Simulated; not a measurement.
Reactions of CH₇NOSSi, SMILES `C[Si](N)(O)S`.

Isolated molecules relaxed with PBE0-D4/def2-TZVP; ΔE leaves out vibrations. CCSD(T)/CBS is the MP2 limit (def2-TZVPP, def2-QZVPP) plus CCSD(T) − MP2 in def2-TZVPP, frozen cores. This one scheme is used for every species. Functionals use def2-TZVPP. Triplets are unrestricted, without spin–orbit coupling. def2 core potentials past Kr. For Se, Sn outer-core shells are correlated without core-valence functions, which leaves a few kJ/mol of doubt a bond. Scalar relativity is left out up to krypton. Each species was taken in one conformer, which may not be the lowest. Close contacts that the SMILES don't draw, and that count in the energies: S···Al 2.50 Å in `C[Si](O)([AlH2])S`.

```tsv
reaction	B2PLYP (kJ/mol)	r2SCAN-D4 (kJ/mol)	ωB97X-V (kJ/mol)	HF/CBS(def2) (kJ/mol)
`C[Si](N)(O)S` + `[AlH3]` → `C[Si](O)([AlH2])S` + NH₃	61	43	59	99
`C[Si](N)(O)S` + H₂Se → `N[Si](O)(S)[SeH]` + CH₄	-70	-74	-68	-64
`C[Si](N)(O)S` + `[NH2][SnH2][F]` → `C[NH][SnH2][F]` + `N[SiH](O)S`	90	96	90	82
`C[Si](N)(O)S` + HCl → `C[Si](N)(O)Cl` + H₂S	-54	-53	-53	-63
`C[Si](N)(O)S` → `[CH2]` (triplet) + `N[SiH](O)S`	473	464	494	330
`C[Si](N)(O)S` + H₂ → `C[SiH](O)S` + NH₃	37	44	40	27
`C[Si](N)(O)S` + H₂ → `N[SiH](O)S` + CH₄	-27	-17	-21	-44
`C[Si](N)(O)S` + H–F → `C[Si](N)(O)F` + H₂S	-107	-101	-102	-128
`C[Si](N)(O)S` + CH₄ → `C[Si](C)(N)S` + H₂O	116	113	111	126
`C[Si](N)(O)S` → `NC(O)S[SiH3]`	348	346	338	355
```

Question: Give the CCSD(T)/CBS values in the same order. (An estimate is asked.)

Answer: Computed: 57, -72, 92, -51, 485, 42, -18, -96, 107, 352 kJ/mol.

Largest T1 diagnostic: 0.013, for `[NH2][SnH2][F]`.

Wall-clock times of runs on species here (2 to 14 atoms): PBE0-D4/def2-TZVPP single point (21 runs), 0.05 to 4.9 s each; MP2/def2-QZVPP single point (10 runs), 11 to 49 s each. They ran on 2 to 4 threads of various AMD EPYC, Arm Neoverse and Intel Xeon processors (where recorded). Some hosts were shared, and the program was a development build.
